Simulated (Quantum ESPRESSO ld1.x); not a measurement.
Values are calculated unless marked as measured or tabulated.
All-electron atom: neutral einsteinium in [Rn] 5f11.5 7s1.5 (fractional occupations, a model configuration). Code: ld1.x of Quantum ESPRESSO 7.5. Model: Dirac Kohn-Sham, PBE, spin-unpolarised, spherical densities, point nucleus; open shells fill j = l - 1/2 first.

Unscreened Slater integrals over Kohn-Sham orbitals (hartree). Large and small components are both included.

| integral | value |
|---|---|
| F0(5f7/2,5f7/2) | 0.75194 |
| F2(5f7/2,5f7/2) | 0.36032 |
| F4(5f7/2,5f7/2) | 0.23207 |
| F6(5f7/2,5f7/2) | 0.16939 |
| F0(5f7/2,5f5/2) | 0.77051 |
| F2(5f7/2,5f5/2) | 0.37082 |
| F4(5f7/2,5f5/2) | 0.23927 |
| G2(5f7/2,5f5/2) | 0.37018 |
| G4(5f7/2,5f5/2) | 0.23895 |
| G6(5f7/2,5f5/2) | 0.17458 |
| F0(5f7/2,7s1/2) | 0.28533 |
| G3(5f7/2,7s1/2) | 0.016290 |
| F0(5f7/2,6p3/2) | 0.58550 |
| F2(5f7/2,6p3/2) | 0.24756 |
| G2(5f7/2,6p3/2) | 0.16302 |
| G4(5f7/2,6p3/2) | 0.11823 |
| F0(5f7/2,6p1/2) | 0.66669 |
| G4(5f7/2,6p1/2) | 0.16564 |
| F0(5f5/2,5f5/2) | 0.79009 |
| F2(5f5/2,5f5/2) | 0.38236 |
| F4(5f5/2,5f5/2) | 0.24727 |
| F0(5f5/2,7s1/2) | 0.28664 |
| G3(5f5/2,7s1/2) | 0.014115 |
| F0(5f5/2,6p3/2) | 0.59446 |
| F2(5f5/2,6p3/2) | 0.24658 |
| G2(5f5/2,6p3/2) | 0.15578 |
| G4(5f5/2,6p3/2) | 0.11408 |
| F0(5f5/2,6p1/2) | 0.67927 |
| G2(5f5/2,6p1/2) | 0.22792 |
| F0(7s1/2,7s1/2) | 0.22281 |
| F0(7s1/2,6p3/2) | 0.27822 |
| G1(7s1/2,6p3/2) | 0.032446 |
| F0(7s1/2,6p1/2) | 0.28291 |
| G1(7s1/2,6p1/2) | 0.014757 |
| F0(6p3/2,6p3/2) | 0.51780 |
| F2(6p3/2,6p3/2) | 0.28014 |
| F0(6p3/2,6p1/2) | 0.56197 |
| G2(6p3/2,6p1/2) | 0.27798 |
| F0(6p1/2,6p1/2) | 0.62453 |

The calculation behind this took 1 s of wall time on one thread (processor not recorded).
